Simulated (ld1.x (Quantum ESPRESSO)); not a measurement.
LDA (PZ) PAW dataset for actinium (Ac), fully relativistic all-electron reference.

actinium (Ac), PAW, made with ld1.x (Quantum ESPRESSO) 7.5 (LDA (PZ), fully relativistic). Core [Xe] 4f14, reference 5d10 6s2 6p6 6d1 7s2 7p0. Waves: 6s (bound): rcut 2.40, rcutus 3.15 bohr; 7s (bound): rcut 2.40, rcutus 3.15 bohr; 6p (bound): rcut 2.90, rcutus 4.00 bohr; 7p (bound, empty): rcut 2.90, rcutus 4.00 bohr; 5d (bound): rcut 1.25, rcutus 1.40 bohr; 6d (bound): rcut 1.25, rcutus 1.40 bohr; 5f channel at 0.15 Ry: rcut 3.10, rcutus 4.10 bohr; 5f channel at 2.1 Ry: rcut 3.10, rcutus 4.10 bohr. Local part: all-electron potential smoothed inside 1.85 bohr (lloc = -1). Core correction: Bessel-smoothed model core inside 0.65 bohr. Augmentation charge: PSQ, inside the norm-conserving radii.

Open shells are filled in proportion to 2j + 1 (rel_dist='average').

Poles of the logarithmic derivatives, all-electron (AE) and pseudo (PS). p3/2: poles at -1.3, 1.2, 4.8 (AE) and -1.3, -0.4, 0.4, 4.1 (PS) Ry. d3/2: poles at 0.0, 2.4 (AE) and 0.0, 2.4 (PS) Ry. d5/2: poles at 0.1, 2.5 (AE) and 0.1, 2.5 (PS) Ry. f5/2: poles at 0.0, 1.7, 4.6 (AE) and 0.1, 1.7, 4.9 (PS) Ry. f7/2: poles at 0.1, 1.7, 4.6 (AE) and 0.1, 1.8, 4.3 (PS) Ry. Test radius 4.45 bohr.

- Configuration tests: test run stopped at test 7 of 7 (negative rho)
- Density cutoff estimated by the generator: 393 Ry

The ghost test of this file was not conclusive.

The calculation behind this took 4.6 s (wall time) on one thread (processor not recorded).
